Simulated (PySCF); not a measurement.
Predicted microwave data (PBE0/pcSseg-1 in PySCF (dipole) on a GFN2-xTB geometry, gas phase) for one isomer of C4H8F2O:

* Rotational constants: A = 3344, B = 2347, C = 1923 MHz
* Dipole components: |μa| = 1.15 D, |μb| = 0.96 D, |μc| = 1.77 D
* Inertial defect: -103.66 u·Å²
* κ: -0.40

Problem. Which structure is it? (One computed conformer of each.)
A. `[CH3:1][O:2][C@:3]([CH3:4])([F:5])[CH2:6][F:7]` with C1–O2–C3–C4 176°, O2–C3–C6–F7 -159°
B. `[CH3:1][C:2]([CH3:3])([OH:4])[CH:5]([F:6])[F:7]` with C1–C2–O4–H 66°, C1–C2–C5–F6 180°

Solution. B. It is CC(C)(O)C(F)F, an asymmetric top. The candidates at the same level (rigid rotor, commonest isotopes):

```json
{"SMILES": "CO[C@](C)(F)CF", "A (MHz)": "3719", "B (MHz)": "1985", "C (MHz)": "1760", "μa (D)": "1.33", "μb (D)": "1.44", "μc (D)": "0.95", "Δ (u·Å²)": "-103.29", "point group": "C1", "rotor": "asymmetric top"}
{"SMILES": "CC(C)(O)C(F)F", "A (MHz)": "3344", "B (MHz)": "2347", "C (MHz)": "1923", "μa (D)": "1.15", "μb (D)": "0.96", "μc (D)": "1.77", "Δ (u·Å²)": "-103.66", "point group": "–", "rotor": "asymmetric top"}
```

`CO[C@](C)(F)CF` has B 15 % too low. No structure here is proved a minimum.

Time and hardware: of two timed runs behind this (PBE0/pcSseg-1 NMR shielding; inputs of 15 atoms), the shorter took 22 s of wall time and the longer 78 s, on one thread of Intel Xeon at 2.5 GHz (where recorded). Some hosts were shared, so the times are rough.
